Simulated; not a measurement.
Polarisability of the calcium ion Ca3+, [Ne] 3s2 3p5, at imaginary frequency. Method: scalar-relativistic Kohn-Sham, LB94 model potential, spin-polarised, spherical densities, finite nucleus; open shells are filled with parallel spins first; Fermi nuclear charge, rms radius 3.4776 fm; computed with a radial shooting solver on a logarithmic mesh with Libxc functionals. Response by self-consistent Sternheimer equations with the Hartree and adiabatic LDA kernel, the relativistic mass of each level held fixed and spin-orbit coupling left out.

w (hartree)  alpha1(iw) (bohr^3)
0.00266                    2.580
0.0143                     2.580
0.0360                     2.578
0.0697                     2.573
0.118                      2.560
0.186                      2.531
0.280                      2.472
0.413                      2.357
0.605                      2.148
0.892                      1.804
1.35                       1.322
2.12                      0.7952
3.59                      0.3759
6.94                      0.1346
17.5                     0.03165

Static values: alpha1 = 2.580 bohr^3 (0.3823 angstrom^3; uncoupled 4.153). C6 = 7.000, triple-dipole C9 = 13.27 atomic units. One-pole (London) frequency 4 C6 / (3 alpha1^2) = 1.402 hartree, against 2.462 for minus the highest occupied eigenvalue.

Cost: the calculation behind this needed 0.42 s on one thread (processor not recorded).
